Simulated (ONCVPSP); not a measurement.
# Building the ONCV potential for californium (Cf) (PBE, scalar-relativistic).

The input file (ONCVPSP 4.0.1):

```
# ATOM AND REFERENCE CONFIGURATION
# atsym  z   nc   nv     iexc    psfile
  Cf 98.00   13    4        4      upf
#
#   n    l    f
    1    0    2.00
    2    0    2.00
    2    1    6.00
    3    0    2.00
    3    1    6.00
    3    2   10.00
    4    0    2.00
    4    1    6.00
    4    2   10.00
    4    3   14.00
    5    0    2.00
    5    1    6.00
    5    2   10.00
    5    3   10.00
    6    0    2.00
    6    1    6.00
    7    0    1.75
#
# PSEUDOPOTENTIAL AND OPTIMIZATION
# lmax
    3
#
#   l,   rc,      ep,       ncon, nbas, qcut
    0    2.15    0.00    4    8    6.40
    1    2.70    0.00    3    7    5.50
    2    2.70    0.36    4    7    3.20
    3    1.25    0.00    3    8   12.50
#
# LOCAL POTENTIAL
# lloc, lpopt,  rc(5),   dvloc0
    4    4    1.15    0.00
#
# VANDERBILT-KLEINMAN-BYLANDER PROJECTORs
# l, nproj, debl
    0    2    3.90
    1    3    0.80
    2    2    0.90
    3    2    1.00
#
# MODEL CORE CHARGE
# icmod, fcfact, rcfact
    3    3.75    1.60
#
# LOG DERIVATIVE ANALYSIS
# epsh1, epsh2, depsh
   -4.00    5.00    0.02
#
# OUTPUT GRID
# rlmax, drl
    6.00    0.01
#
# TEST CONFIGURATIONS
# ncnf
    4
# nvcnf
#   n    l    f
    4
    5    3   10.00
    6    0    2.00
    6    1    6.00
    7    0    2.00
#
    4
    5    3   10.00
    6    0    2.00
    6    1    6.00
    7    0    1.00
#
    4
    5    3   10.00
    6    0    2.00
    6    1    6.00
    7    0    0.00
#
    4
    5    3    8.00
    6    0    2.00
    6    1    6.00
    7    0    0.00
#
```

Command:

```bash
oncvpsp.x < Cf.dat > Cf.out
```

Output (shortened: citation, most of the input echo, consistency checks and plot data are left out):

```
ONCVPSP  (Optimized Norm-Conservinng Vanderbilt PSeudopotential)
scalar-relativistic version 4.0.1

#   n    l    f        energy (Ha)
    1    0    2.00    -4.9919467E+03
    2    0    2.00    -9.5668168E+02
    2    1    6.00    -7.7421603E+02
    3    0    2.00    -2.4636062E+02
    3    1    6.00    -1.9651263E+02
    3    2   10.00    -1.5778355E+02
    4    0    2.00    -6.5052960E+01
    4    1    6.00    -4.8834887E+01
    4    2   10.00    -3.4088660E+01
    4    3   14.00    -1.8986250E+01
    5    0    2.00    -1.4847308E+01
    5    1    6.00    -9.6919789E+00
    5    2   10.00    -4.7030262E+00
    5    3   10.00    -2.0607579E-01
    6    0    2.00    -2.1259187E+00
    6    1    6.00    -9.4421307E-01
    7    0    1.75    -1.9271695E-01

Reference configufation results
  iterations    33
  all-electron total energy (Ha)   -3.29457022D+04

Begin loop to  construct optimized pseudo wave functions
and semi-local pseudopoentials for all angular momenta

Calculating optimized projector #   1

 for l=   0

    Fraction of norm inside rc  0.964645
    Optimizing pswf for qcut=   6.39 a_B^-1,  ecut=  20.43 Ha
    Residual kinetic energy error=  2.46D-07 Ha

    Energy error per electron        Cutoff
         Ha          eV             Ha
         0.01000     0.27211       10.07
         0.00100     0.02721       13.24
         0.00010     0.00272       15.73
         0.00001     0.00027       17.71

Calculating optimized projector #   2

 for l=   0

    Fraction of norm inside rc  0.069883
    Optimizing pswf for qcut=   6.39 a_B^-1,  ecut=  20.43 Ha
    Residual kinetic energy error=  3.76D-07 Ha

    Energy error per electron        Cutoff
         Ha          eV             Ha
         0.01000     0.27211        7.71
         0.00100     0.02721       12.14
         0.00010     0.00272       15.29
         0.00001     0.00027       17.62

WARNING wellstate: negative energy specified for n= 7 l=  1
WARNING scattering state with energy  0.25000000
WARNING will be used for the first projector

   Wellstate for l =  1  n =  8
     eigenvalue =   0.2500
     asymptotic potential =   0.7500
     half-point radius =  9.7099

   Wellstate for l =  1  n =  8
     eigenvalue =   1.0500
     asymptotic potential =   1.5500
     half-point radius =  4.8280

Calculating optimized projector #   1

 for l=   1

    Fraction of norm inside rc  0.949357
    Optimizing pswf for qcut=   5.49 a_B^-1,  ecut=  15.09 Ha
    Residual kinetic energy error=  3.30D-08 Ha

    Energy error per electron        Cutoff
         Ha          eV             Ha
         0.01000     0.27211        4.80
         0.00100     0.02721        6.25
         0.00010     0.00272        7.40
         0.00001     0.00027        9.02

Calculating optimized projector #   2

 for l=   1

    Fraction of norm inside rc  0.067884
    Optimizing pswf for qcut=   5.49 a_B^-1,  ecut=  15.09 Ha
    Residual kinetic energy error=  3.72D-08 Ha

    Energy error per electron        Cutoff
         Ha          eV             Ha
         0.01000     0.27211        3.48
         0.00100     0.02721        5.02
         0.00010     0.00272        6.48
         0.00001     0.00027       10.38

Calculating optimized projector #   3

 for l=   1

    Fraction of norm inside rc  0.219161
    Optimizing pswf for qcut=   5.49 a_B^-1,  ecut=  15.09 Ha
    Residual kinetic energy error=  4.37D-07 Ha

    Energy error per electron        Cutoff
         Ha          eV             Ha
         0.01000     0.27211        4.47
         0.00100     0.02721        6.03
         0.00010     0.00272       10.86
         0.00001     0.00027       13.02

WARNING wellstate: moderately localized bound state found for n= 6 l=  2
WARNING scattering state with energy  0.05000000
WARNING will be used for the first projector

   Wellstate for l =  2  n =  7
     eigenvalue =   0.0500
     asymptotic potential =   0.5500
     half-point radius = 19.5851

   Wellstate for l =  2  n =  8
     eigenvalue =   0.9500
     asymptotic potential =   1.4500
     half-point radius =  6.3632

Calculating optimized projector #   1

 for l=   2

    Fraction of norm inside rc  0.099857
    Optimizing pswf for qcut=   3.19 a_B^-1,  ecut=   5.10 Ha
    Residual kinetic energy error=  5.74D-04 Ha

    Energy error per electron        Cutoff
         Ha          eV             Ha
         0.01000     0.27211        2.98
         0.00100     0.02721        4.77
         0.00010     0.00272        9.77
         0.00001     0.00027       21.22

Calculating optimized projector #   2

 for l=   2

    Fraction of norm inside rc  0.129349
    Optimizing pswf for qcut=   3.19 a_B^-1,  ecut=   5.10 Ha
    Residual kinetic energy error=  5.06D-03 Ha

    Energy error per electron        Cutoff
         Ha          eV             Ha
         0.01000     0.27211        4.61
         0.00100     0.02721        6.18
         0.00010     0.00272       11.58
         0.00001     0.00027       27.58

   Wellstate for l =  3  n =  6
     eigenvalue =   0.7939
     asymptotic potential =   1.2939
     half-point radius =  4.1655

Calculating optimized projector #   1

 for l=   3

    Fraction of norm inside rc  0.637589
    Optimizing pswf for qcut=  12.49 a_B^-1,  ecut=  77.94 Ha
    Residual kinetic energy error=  5.96D-06 Ha

    Energy error per electron        Cutoff
         Ha          eV             Ha
         0.01000     0.27211       52.93
         0.00100     0.02721       62.21
         0.00010     0.00272       69.71
         0.00001     0.00027       76.41

Calculating optimized projector #   2

 for l=   3

    Fraction of norm inside rc  0.063400
    Optimizing pswf for qcut=  12.49 a_B^-1,  ecut=  77.94 Ha
    Residual kinetic energy error=  1.28D-06 Ha

    Energy error per electron        Cutoff
         Ha          eV             Ha
         0.01000     0.27211       44.05
         0.00100     0.02721       56.12
         0.00010     0.00272       65.36
         0.00001     0.00027       72.45

Construct Vanderbilt / Kleinmman-Bylander projectors

B matrix Hermiticity error, ll=   0
   1   2    2.1589E-04

  Orthonormal projector coefficients  1.1605E+01  1.5963E+00

B matrix Hermiticity error, ll=   1
   1   2   -8.2114E-05
   1   3   -2.2184E-04
   2   3   -3.2150E-05

  Orthonormal projector coefficients  9.4628E+00  1.5738E+00  1.2956E-01

B matrix Hermiticity error, ll=   2
   1   2    2.4135E-05

  Orthonormal projector coefficients  6.4198E+00  1.2668E+00

B matrix Hermiticity error, ll=   3
   1   2    1.7759E-04

  Orthonormal projector coefficients -8.8282E+00 -1.9904E+00

Model core correction analysis
  based on d2Exc/dn_idn_j

d2excae - all-electron derivatives

   -1.501754D-02   -1.459744D-02   -1.087195D-02   -2.106101D-03
   -1.459730D-02   -2.160386D-02   -1.684948D-02   -1.278632D-03
   -1.087177D-02   -1.684941D-02   -1.944553D-02   -3.542908D-03
   -2.105571D-03   -1.278287D-03   -3.541412D-03   -2.759403D-02

d2excps - pseudofunction derivatives with no core correction

   -2.596251D-02   -2.213410D-02   -1.528380D-02   -2.662525D-03
   -2.213419D-02   -2.316279D-02   -1.796461D-02   -1.438281D-03
   -1.528376D-02   -1.796458D-02   -1.887205D-02   -3.719205D-03
   -2.662014D-03   -1.437908D-03   -3.717702D-03   -2.764773D-02

rms 2nd derivative error    4.170655E-03

rmatch, rhocmatch    0.9586   15.8751

Teter function model core charge with specified parameters

d2excps - pseudofunction derivatives with core correction

   -1.591945D-02   -1.431716D-02   -1.108180D-02   -2.159908D-03
   -1.431714D-02   -1.580660D-02   -1.343937D-02   -1.089571D-03
   -1.108172D-02   -1.343930D-02   -1.565187D-02   -3.535746D-03
   -2.159379D-03   -1.089222D-03   -3.534240D-03   -2.757076D-02

rms 2nd derivative error    2.127120E-03

Pseudoatom total energy -128.543423

Diagnostic tests using Vanderbilt-Kleinman-Bylander pseudopotentials
  1 or more projectors used as specified by nproj input data

   l    rcore       rmatch      e in        delta e   norm test  slope test

   0   2.1625700   2.2282303  -2.1259187   0.0000001   1.0001686   1.0001577
   0   2.1625700   2.2282303  -0.1927170   0.0000032   1.0000184   0.9999955

   1   2.7145224   2.7969412  -0.9442131   0.0000001   1.0001191   1.0001177
   1   2.7145224   2.7969412   0.2500000   0.0000130   1.0001477   1.0001477
   1   2.7145224   2.7969412   1.0500000   0.0000180   1.0001607   1.0001607

   2   2.7145224   2.7969412   0.0500000   0.0000007   1.0000672   1.0000672
   2   2.7145224   2.7969412   0.9500000   0.0000035   1.0001885   1.0001885

   3   1.2547405   1.2928372  -0.2060758  -0.0000291   1.0002418   1.0001487
   3   1.2547405   1.2928372   0.7939242  -0.0000542   1.0004978   1.0004978

 Testing for bound ghosts
   n   l    E NL Schr. Eq   E Basis Diag.   E Cutoff

   1   0       -2.125919       -2.125912     56.67
       0                       -0.339711     56.67  WARNING - GHOST(-)
   2   0       -0.192714       -0.167777     56.67

   2   1       -0.944213       -0.944194     41.35

   3   2       -0.075679       -0.069521     35.08

   4   3       -0.206105       -0.199026    246.77

 Testing for highly-localized positive-energy ghosts
       l    <radius>/rc     E Basis Diag.   E Cutoff

       1        0.498094        4.657995     41.35  WARNING - GHOST(+)

Test configuration 0

   n   l     f        eae           eps        diff
   1   0  2.0000-4991.94671499
   2   0  2.0000 -956.68167929
   2   1  6.0000 -774.21602805
   3   0  2.0000 -246.36061542
   3   1  6.0000 -196.51263165
   3   2 10.0000 -157.78354671
   4   0  2.0000  -65.05295958
   4   1  6.0000  -48.83488737
   4   2 10.0000  -34.08866023
   4   3 14.0000  -18.98625002
   5   0  2.0000  -14.84730836
   5   1  6.0000   -9.69197888
   5   2 10.0000   -4.70302615
   5   3 10.0000   -0.20607579   -0.20610490   -2.91D-05
   6   0  2.0000   -2.12591874   -2.12591864    9.35D-08
   6   1  6.0000   -0.94421307   -0.94421292    1.47D-07
   7   0  1.7500   -0.19271695   -0.19271374    3.21D-06

    Total energies and differences
      AE_ref= -3.29457022D+04  AE_tst= -3.29457022D+04  dif=  0.00D+00
      PS_ref= -1.28543423D+02  PS_tst= -1.28543423D+02  dif=  1.68D-12
      PSP excitation error= -1.68D-12

Test configuration 1

   n   l     f        eae           eps        diff
   1   0  2.0000-4991.89003440
   2   0  2.0000 -956.62518049
   2   1  6.0000 -774.15952533
   3   0  2.0000 -246.30427936
   3   1  6.0000 -196.45629640
   3   2 10.0000 -157.72720708
   4   0  2.0000  -64.99659712
   4   1  6.0000  -48.77852062
   4   2 10.0000  -34.03229498
   4   3 14.0000  -18.92990216
   5   0  2.0000  -14.79091877
   5   1  6.0000   -9.63554450
   5   2 10.0000   -4.64650888
   5   3 10.0000   -0.14938133   -0.14939457   -1.32D-05
   6   0  2.0000   -2.06885748   -2.06890362   -4.61D-05
   6   1  6.0000   -0.88714023   -0.88719800   -5.78D-05
   7   0  2.0000   -0.14597635   -0.14597251    3.85D-06

    Total energies and differences
      AE_ref= -3.29457022D+04  AE_tst= -3.29457445D+04  dif= -4.23D-02
      PS_ref= -1.28543423D+02  PS_tst= -1.28585717D+02  dif= -4.23D-02
      PSP excitation error=  2.85D-05

Test configuration 2

   n   l     f        eae           eps        diff
   1   0  2.0000-4992.13373404
   2   0  2.0000 -956.86794043
   2   1  6.0000 -774.40230181
   3   0  2.0000 -246.54621775
   3   1  6.0000 -196.69822999
   3   2 10.0000 -157.96916272
   4   0  2.0000  -65.23866065
   4   1  6.0000  -49.02060317
   4   2 10.0000  -34.27436874
   4   3 14.0000  -19.17188926
   5   0  2.0000  -15.03309071
   5   1  6.0000   -9.87792572
   5   2 10.0000   -4.88927303
   5   3 10.0000   -0.39276637   -0.39285552   -8.92D-05
   6   0  2.0000   -2.31404783   -2.31387176    1.76D-04
   6   1  6.0000   -1.13187323   -1.13165212    2.21D-04
   7   0  1.0000   -0.34368911   -0.34369776   -8.65D-06

    Total energies and differences
      AE_ref= -3.29457022D+04  AE_tst= -3.29455022D+04  dif=  2.00D-01
      PS_ref= -1.28543423D+02  PS_tst= -1.28343216D+02  dif=  2.00D-01
      PSP excitation error= -1.59D-04

Test configuration 3

   n   l     f        eae           eps        diff
   1   0  2.0000-4992.41630385
   2   0  2.0000 -957.14902089
   2   1  6.0000 -774.68340102
   3   0  2.0000 -246.82603906
   3   1  6.0000 -196.97804197
   3   2 10.0000 -158.24900860
   4   0  2.0000  -65.51865058
   4   1  6.0000  -49.30061492
   4   2 10.0000  -34.55436328
   4   3 14.0000  -19.45175399
   5   0  2.0000  -15.31316433
   5   1  6.0000  -10.15827247
   5   2 10.0000   -5.17010442
   5   3 10.0000   -0.67372570   -0.67392540   -2.00D-04
   6   0  2.0000   -2.59753450   -2.59705428    4.80D-04
   6   1  6.0000   -1.41302966   -1.41243115    5.99D-04

    Total energies and differences
      AE_ref= -3.29457022D+04  AE_tst= -3.29450491D+04  dif=  6.53D-01
      PS_ref= -1.28543423D+02  PS_tst= -1.27889788D+02  dif=  6.54D-01
      PSP excitation error= -5.13D-04

Test configuration 4

   n   l     f        eae           eps        diff
   1   0  2.0000-4993.62837756
   2   0  2.0000 -958.38065186
   2   1  6.0000 -775.91411211
   3   0  2.0000 -248.07802407
   3   1  6.0000 -198.22998906
   3   2 10.0000 -159.50043587
   4   0  2.0000  -66.76560887
   4   1  6.0000  -50.54647575
   4   2 10.0000  -35.80010914
   4   3 14.0000  -20.69988258
   5   0  2.0000  -16.55003466
   5   1  6.0000  -11.38584386
   5   2 10.0000   -6.37956777
   5   3  8.0000   -1.79815535   -1.79451139    3.64D-03
   6   0  2.0000   -3.68061951   -3.68823076   -7.61D-03
   6   1  6.0000   -2.40602305   -2.41509308   -9.07D-03

    Total energies and differences
      AE_ref= -3.29457022D+04  AE_tst= -3.29426119D+04  dif=  3.09D+00
      PS_ref= -1.28543423D+02  PS_tst= -1.25459166D+02  dif=  3.08D+00
      PSP excitation error=  6.09D-03
```

Note: ghosts flagged at negative energy: s at -9.2 eV; GHOST(+) flagged for p at 126.8 eV. A true bound ghost makes a file unfit for plane-wave use.

The run took about 5.3 s on one core of a shared server CPU.
